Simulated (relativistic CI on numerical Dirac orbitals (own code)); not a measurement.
Calculated at this level of theory: Dirac-Coulomb-Breit CI, KLI orbitals optimised for each configuration, model QED, unscaled Slater integrals (own radial code, finite nucleus).

Configurations in the expansion: 1s2, 1s.2s, 1s.2p, 1s.3s, 1s.3p, 1s.3d, 1s.4s, 1s.4p, 1s.4d, 1s.4f, 1s.5s, 1s.5p, 1s.5d, 1s.5f, 1s.5g, 1s.6s, 1s.6p, 1s.6d, 2s2. Levels of other configurations are missing.

At this charge energies of transitions that change n are usually good to better than 1 %, and those within a shell (Δn = 0) to a few per cent.

Outline of the computed level scheme of Pa XC. Lowest level of each configuration: 1s2 1S_0 at 0 eV; 1s.2s 3S_1 at 93636 eV; 1s.2p 3P°_1 at 93781 eV; 1s.3s 3S_1 at 112301 eV; 1s.3p 3P°_1 at 112338 eV; 1s.3d 3D_2 at 113583 eV; 1s.4s 3S_1 at 118630 eV; 1s.4p 3P°_1 at 118644 eV; 1s.4d 3D_2 at 119163 eV.

Some strong electric-dipole decays among the lowest 27 levels: 1s.2p 1P°_1 → 1s2 1S_0 (4.9e+16 s⁻¹); 1s.2p 3P°_1 → 1s2 1S_0 (2.9e+16 s⁻¹); 1s.3p 1P°_1 → 1s2 1S_0 (1.4e+16 s⁻¹); 1s.3p 3P°_1 → 1s2 1S_0 (6.5e+15 s⁻¹); 1s.4p 1P°_1 → 1s2 1S_0 (5.8e+15 s⁻¹); 1s.3d 3D_2 → 1s.2p 3P°_1 (4.2e+15 s⁻¹); 1s.3d 3D_3 → 1s.2p 3P°_2 (4.2e+15 s⁻¹); 1s.3d 1D_2 → 1s.2p 1P°_1 (3.7e+15 s⁻¹).

LS names give the leading component of a level, which can be under half, so a name can repeat, a term be missing and a line seem to break the LS rules.

Run time: a run of the calculation behind this took 2.2 s of wall time on one thread (processor not recorded).
